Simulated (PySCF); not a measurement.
PySCF input (BP86/def2-TZVPD):

```python
from pyscf import gto, scf, dft

mol = gto.M(
    atom='''
    Si   -1.43532087    0.18288973    0.37824352
    As    0.76135491   -0.12528119   -0.23192483
    H    -2.31529634   -0.68746336   -0.47729167
    H    -2.07482691    1.54569124    0.22889579
    H    -1.88496074   -0.16989847    1.77890948
    H     1.24486416    0.88549353    0.82759657
    ''',
    basis='def2-tzvpd',
    charge=-1,
    spin=0,
    verbose=4,
)

mf = dft.RKS(mol, xc='bp86').density_fit(auxbasis='def2-universal-jkfit')
mf.grids.level = 3
mf.conv_tol = 1e-9
mf.max_cycle = 100
mf.max_memory = 1500
mf.kernel()
if not mf.converged:
    mf = mf.newton()
    mf.kernel(mf.make_rdm1())
mf.analyze()
```

Output:

```
PySCF version 2.14.0

[INPUT] verbose = 4
[INPUT] num. atoms = 6
[INPUT] num. electrons = 52
[INPUT] charge = -1
[INPUT] spin (= nelec alpha-beta = 2S) = 0
[INPUT] symmetry False subgroup None
[INPUT] Mole.unit = angstrom
[INPUT] Symbol           X                Y                Z      unit          X                Y                Z       unit  Magmom
[INPUT]  1 Si    -1.435320870000   0.182889730000   0.378243520000 AA   -2.712363345172   0.345611500696   0.714776661191 Bohr   0.0
[INPUT]  2 As     0.761354910000  -0.125281190000  -0.231924830000 AA    1.438752263493  -0.236747137660  -0.438274410186 Bohr   0.0
[INPUT]  3 H     -2.315296340000  -0.687463360000  -0.477291670000 AA   -4.375275979808  -1.299117471073  -0.901950537836 Bohr   0.0
[INPUT]  4 H     -2.074826910000   1.545691240000   0.228895790000 AA   -3.920854615778   2.920933116739   0.432550354166 Bohr   0.0
[INPUT]  5 H     -1.884960740000  -0.169898470000   1.778909480000 AA   -3.562059554157  -0.321061577283   3.361651717592 Bohr   0.0
[INPUT]  6 H      1.244864160000   0.885493530000   0.827596570000 AA    2.352452324687   1.673340256774   1.563930858929 Bohr   0.0

nuclear repulsion = 152.139014037376
number of shells = 53
number of NR pGTOs = 222
number of NR cGTOs = 133
basis = def2-tzvpd
ecp = {}

******** <class 'pyscf.df.df_jk.DFRKS'> ********
method = DFRKS
initial guess = minao
damping factor = 0
level_shift factor = 0
DIIS = <class 'pyscf.scf.diis.CDIIS'>
diis_start_cycle = 1
diis_space = 8
diis_damp = 0
SCF conv_tol = 1e-09
SCF conv_tol_grad = None
SCF max_cycles = 100
direct_scf = False
XC library pyscf.dft.libxc version 7.1.2
    S. Lehtola, C. Steigemann, M. J. T. Oliveira, and M. A. L. Marques,  SoftwareX 7, 1–5 (2018)
XC functionals = bp86
    A. D. Becke,  Phys. Rev. A 38, 3098 (1988)
    J. P. Perdew,  Phys. Rev. B 33, 8822 (1986)
    J. P. Perdew,  Phys. Rev. B 34, 7406–7406 (1986)
radial grids:
    Treutler-Ahlrichs [JCP 102, 346 (1995); DOI:10.1063/1.469408] (M4) radial grids

becke partition: Becke, JCP 88, 2547 (1988); DOI:10.1063/1.454033
pruning grids: <function nwchem_prune>
grids dens level: 3
symmetrized grids: False
atomic radii adjust function: <function treutler_atomic_radii_adjust>
small_rho_cutoff = 0
Set gradient conv threshold to 3.16228e-05
Initial guess from minao.
tot grids = 78840
init E= -2527.19315077839
  HOMO = -0.222283211112011  LUMO = -0.0627762372936758  gap/eV = 4.34041
cycle= 1 E= -2528.06391452378  delta_E= -0.871  |g|= 0.501  |ddm|= 2.04
  HOMO = 0.106428907101543  LUMO = 0.149638175902153  gap/eV = 1.17578
cycle= 2 E= -2528.0446627631  delta_E= 0.0193  |g|= 0.442  |ddm|= 1.74
[...]
cycle= 10 E= -2528.12301830456  delta_E= -4.13e-10  |g|= 5.98e-06  |ddm|= 4.49e-05
  HOMO = 0.0302244814035291  LUMO = 0.130385889322172  gap/eV = 2.72553
Extra cycle  E= -2528.12301830456  delta_E= -6.37e-12  |g|= 6.02e-06  |ddm|= 1.29e-05
converged SCF energy = -2528.12301830456
**** SCF Summaries ****
Total Energy =                       -2528.123018304561811
Nuclear Repulsion Energy =             152.139014037375802
One-electron Energy =                -3832.749548887527908
Two-electron Energy =                 1152.487516545590097
Two-electron Coulomb Energy =         1258.402673681492843
DFT Exchange-Correlation Energy =     -105.915157135902703
HOMO-LUMO gap [eV] =                     2.725530735180865
**** MO energy ****
MO #1   energy= -424.009981775921  occ= 2
MO #2   energy= -65.2635213401581  occ= 2
MO #3   energy= -52.9814042224954  occ= 2
MO #4   energy= -47.363212377842   occ= 2
MO #5   energy= -47.3625660632994  occ= 2
MO #6   energy= -47.3609622749939  occ= 2
MO #7   energy= -6.49231699780977  occ= 2
MO #8   energy= -4.87014582008083  occ= 2
MO #9   energy= -4.59809743939899  occ= 2
MO #10  energy= -4.59598764360142  occ= 2
MO #11  energy= -4.5905246811043   occ= 2
MO #12  energy= -3.28060984733307  occ= 2
MO #13  energy= -3.28010578159487  occ= 2
MO #14  energy= -3.2790972875921   occ= 2
MO #15  energy= -1.27322107268052  occ= 2
MO #16  energy= -1.27231541429549  occ= 2
MO #17  energy= -1.26775338739467  occ= 2
MO #18  energy= -1.26613809228351  occ= 2
MO #19  energy= -1.2654731698493   occ= 2
MO #20  energy= -0.349716904122985 occ= 2
MO #21  energy= -0.273152837914573 occ= 2
MO #22  energy= -0.137385486359216 occ= 2
MO #23  energy= -0.125385510885    occ= 2
MO #24  energy= -0.0923109248271654 occ= 2
MO #25  energy= -0.0474635261208878 occ= 2
MO #26  energy= 0.0302244814035291 occ= 2
MO #27  energy= 0.130385889322172  occ= 0
MO #28  energy= 0.140579884613622  occ= 0
MO #29  energy= 0.170064713597713  occ= 0
MO #30  energy= 0.175616643304951  occ= 0
MO #31  energy= 0.179779636463332  occ= 0
MO #32  energy= 0.203874347034962  occ= 0
MO #33  energy= 0.207896506864662  occ= 0
MO #34  energy= 0.209441392128526  occ= 0
MO #35  energy= 0.232989127229466  occ= 0
MO #36  energy= 0.236021350449175  occ= 0
MO #37  energy= 0.236039738604181  occ= 0
MO #38  energy= 0.251852759380268  occ= 0
MO #39  energy= 0.252512719799133  occ= 0
MO #40  energy= 0.26683340867956   occ= 0
MO #41  energy= 0.27026993728905   occ= 0
MO #42  energy= 0.304513828244055  occ= 0
MO #43  energy= 0.321809563980761  occ= 0
MO #44  energy= 0.329192472355076  occ= 0
MO #45  energy= 0.335286374699356  occ= 0
MO #46  energy= 0.362795943436792  occ= 0
MO #47  energy= 0.368394458849829  occ= 0
MO #48  energy= 0.379496351805711  occ= 0
MO #49  energy= 0.379710038787613  occ= 0
MO #50  energy= 0.384146557111607  occ= 0
MO #51  energy= 0.401287532825863  occ= 0
MO #52  energy= 0.411885756403549  occ= 0
MO #53  energy= 0.424707156070616  occ= 0
MO #54  energy= 0.452536131203447  occ= 0
MO #55  energy= 0.484913940013671  occ= 0
MO #56  energy= 0.501934405551297  occ= 0
MO #57  energy= 0.503349080284365  occ= 0
MO #58  energy= 0.511199284689978  occ= 0
MO #59  energy= 0.529318755360518  occ= 0
MO #60  energy= 0.533832742779556  occ= 0
MO #61  energy= 0.534037397699708  occ= 0
MO #62  energy= 0.549237323615593  occ= 0
MO #63  energy= 0.560155845160107  occ= 0
MO #64  energy= 0.583561104387825  occ= 0
MO #65  energy= 0.590115411037094  occ= 0
MO #66  energy= 0.628130172216578  occ= 0
MO #67  energy= 0.641716587840169  occ= 0
MO #68  energy= 0.648552912262964  occ= 0
MO #69  energy= 0.695839264100855  occ= 0
MO #70  energy= 0.69657208532563   occ= 0
MO #71  energy= 0.715896129329712  occ= 0
MO #72  energy= 0.761423522833283  occ= 0
MO #73  energy= 0.787093606372379  occ= 0
MO #74  energy= 0.79733999459136   occ= 0
MO #75  energy= 0.83070356204458   occ= 0
MO #76  energy= 0.864819232340841  occ= 0
MO #77  energy= 1.01114222373683   occ= 0
MO #78  energy= 1.11020242996197   occ= 0
MO #79  energy= 1.1143497087003    occ= 0
MO #80  energy= 1.13247652725712   occ= 0
MO #81  energy= 1.13251939646967   occ= 0
MO #82  energy= 1.20709119066914   occ= 0
MO #83  energy= 1.21752624383292   occ= 0
MO #84  energy= 1.25947499222929   occ= 0
MO #85  energy= 1.2626428413891    occ= 0
MO #86  energy= 1.29107007707742   occ= 0
MO #87  energy= 1.29117530678007   occ= 0
MO #88  energy= 1.30511836633348   occ= 0
MO #89  energy= 1.33329501315192   occ= 0
MO #90  energy= 1.36754339024348   occ= 0
MO #91  energy= 1.38734468181182   occ= 0
MO #92  energy= 1.40378874219228   occ= 0
MO #93  energy= 1.42015202497722   occ= 0
MO #94  energy= 1.42462357079076   occ= 0
MO #95  energy= 1.4651302598813    occ= 0
MO #96  energy= 1.48485017837936   occ= 0
MO #97  energy= 1.55298947023107   occ= 0
MO #98  energy= 1.58183752930742   occ= 0
MO #99  energy= 1.64682910388263   occ= 0
MO #100 energy= 1.64829406905644   occ= 0
MO #101 energy= 1.73363338860197   occ= 0
MO #102 energy= 1.75305173814167   occ= 0
MO #103 energy= 1.79928516069176   occ= 0
MO #104 energy= 1.91183889500406   occ= 0
MO #105 energy= 1.99769404569467   occ= 0
MO #106 energy= 2.02233654770018   occ= 0
MO #107 energy= 2.02435030975413   occ= 0
[...]
```
